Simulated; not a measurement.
Reactions of C2H4AlFO, SMILES `C=[C](F)[AlH][OH]`.

Computed with an electronic-structure code on PBE0-D4/def2-TZVP structures; ΔE is electronic, products minus reactants. CCSD(T)/CBS is the MP2 limit (def2-TZVPP, def2-QZVPP) plus CCSD(T) − MP2 in def2-TZVPP, frozen cores. This one scheme is used for every species. Each species was taken in one conformer, which may not be the lowest.

(1) Order these by ΔE at CCSD(T)/CBS, lowest first. (Best estimate.)
A. `C=[C](F)[AlH][OH]` + `BC` → `C[BH][AlH][OH]` + `C=CF`
B. `C=[C](F)[AlH][OH]` + CH₃NH₂ → `C[NH][AlH][OH]` + `C=CF`
C. `C=[C](F)[AlH][OH]` + `C=S` → `[OH][AlH][CH]=S` + `C=CF`
D. `C=[C](F)[AlH][OH]` + H₂O → `[OH][AlH][OH]` + `C=CF`

Largest T1 diagnostic: 0.016, for `C=S`.

Answers

(1) D (-131.5 kJ/mol), B (-84.8 kJ/mol), C (-5.0 kJ/mol), A (+40.5 kJ/mol).

Wall times of runs on species here: PBE0-D4/def2-TZVP vibrational analysis (10 runs), 0.8 s to 2.1 min each. They ran on 2 to 4 threads of various Arm Neoverse and Intel Xeon processors (where recorded). Some shared hosts; development build.
